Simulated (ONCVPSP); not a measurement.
**astatine (At), ONCV: configuration errors across variants**

```json
{
 "Element": "astatine (At)",
 "Generator": "ONCVPSP 4.0.1",
 "Type": "optimised norm-conserving Vanderbilt (ONCV)",
 "Functional": "PBEsol",
 "Relativity": "scalar-relativistic",
 "Frozen core": "[Xe] 4f14",
 "Valence charge": "17",
 "Reference configuration": "5d10 6s1.5 6p5.5",
 "Partial waves": "6s: rc 1.75 bohr, ncon 4, nbas 9, qcut 3.4 1/bohr, 2 projectors, debl 2.2 Ha; 6p: rc 2.00 bohr, ncon 4, nbas 7, qcut 3.3 1/bohr, 2 projectors, debl 2 Ha; 5d: rc 1.15 bohr, ncon 3, nbas 6, qcut 8 1/bohr, local",
 "Local potential": "the d channel",
 "Core correction": "Teter function fitted to the true core (icmod 2), fcfact 0.45"
}
```

All-electron excitation energies from the reference (eV): (1) 5d10 6s2 6p5 -6.412; (2) 5d10 6s2 6p4 4.108; (3) 5d10 6s2 6p3 22.865; (4) 5d10 6s2 6p2 50.561.

2 further variants failed, have other tests or another functional or relativity, and are left out.

A true bound ghost makes a file unfit for plane-wave use even where its test errors are small: the radial tests pick states by their node count and pass the ghost by.

Errors AE − PS in meV (a dash: test not solved or not reliable):

| change | (1) | (2) | (3) | (4) | bound ghosts | GHOST(+) flags above zero |
| --- | --- | --- | --- | --- | --- | --- |
| base | -0.3 | -7.3 | -19 | -33 | s | p |
| p: rc 2.74 | +4.1 | -5.4 | -30 | -86 | s | p |
| all radii but the core radius scaled by about 1.12 (s 1.96, p 2.24, d 1.28 bohr) | -0.9 | -8.3 | -21 | -38 | s | p |
| core correction Teter function fitted to the true core (icmod 2), fcfact 0.4 | -0.3 | -7.3 | -19 | -33 | s | p |

(1) Give the same row for: s: qcut 2.

Answers

(1) –, –, –, –; bound ghosts: s; GHOST(+) flags above zero: p.

Timing: 5 timed runs behind this took 3.8 to 5 s of wall time each (median 4.3 s), on one thread (processor not recorded).
